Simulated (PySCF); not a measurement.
Al(F)2(Cl)(NH3) (AlClF2H3N), SMILES N.[F][Al]([F])[Cl] (of its parts, which are bonded in the computed structure), neutral, multiplicity 1.

Geometry: B3LYP-D3(BJ)/def2-SVP.

Two levels are set side by side: PBE/def2-TZVP (PySCF) and B3LYP/def2-TZVP (PySCF). Same geometry, gas phase. Differences are taken from unrounded values.

```csv
quantity,PBE
orbital gap (eV),6.01
highest occupied level (eV),-7.36
lowest empty level (eV),-1.36
dipole moment (D),6.21
mean polarisability (bohr³),43.4
```

Task: These are the PBE values. What does B3LYP give? (An estimate is asked for; the answer gives what the named calculation found.)

Result: 
```tsv
quantity	B3LYP	PBE minus B3LYP
orbital gap (eV)	7.63	-1.62
highest occupied level (eV)	-8.53	1.17
lowest empty level (eV)	-0.90	-0.45
dipole moment (D)	6.29	-0.08
mean polarisability (bohr³)	41.3	2.1
```

PBE's occupied levels lie high since its potential decays too fast outside the molecule; exact exchange lowers them and widens the gap. Loosely held outer electrons make PBE densities more polarisable. Differences between two approximate levels are no errors against the true value.

Rough cost on one machine, each run with all the roots and properties that it gave: B3LYP against PBE within a factor of 2.
